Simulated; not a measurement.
An input meant for Cs2Cl2⁻ (charge -1, doublet; atoms displaced at random, 0.03 Å in each coordinate).

```yaml
crystal:
  periodic: [true, true, true]
  atoms:
    - {symbol: Cs, position_ang: [-2.040280, -0.941883, 0.533990]}
    - {symbol: Cs, position_ang: [2.087628, 0.939046, -0.558076]}
    - {symbol: Cl, position_ang: [0.973651, -1.256045, 1.645406]}
    - {symbol: Cl, position_ang: [-1.040387, 1.229074, -1.620469]}
basis:
  gaussian: {orbitals: def2-SVP}
total_charge: -1
magnetization: {spin_polarized: true, initial_magnetization: 1}
hamiltonian: {xc: {name: r2SCAN0}}
scf: {omitted_lower_state_checks: [starts]}
output: {forces: true}
```

```sh
$ dft run in.yaml --threads 4 --pin off --events-out ev --progress --plain --max-ram 3916MiB
```

It prints (some lines left out):

```
Error: YAML parse error: error: line 2 column 3: crystal: missing field `lattice` (a structure is typed as `lattice` and `atoms`, a molecule's as `atoms` in Å alone, or read from a run's directory, `checkpoint`)
 --> <input>:2:3
1 | crystal:
2 |   periodic: [true, true, true]
3 |   atoms:
4 |     - {symbol: Cs, position_ang: [-2.040280, -0.941883, 0.533990]}
```

In this input the species is marked periodic without a cell. The input was rejected before any iteration.

The run behind this (4 atoms in its input) lasted 0.05 s of wall time on 4 threads of Arm Neoverse V2. The host was shared, and the program was a development build.
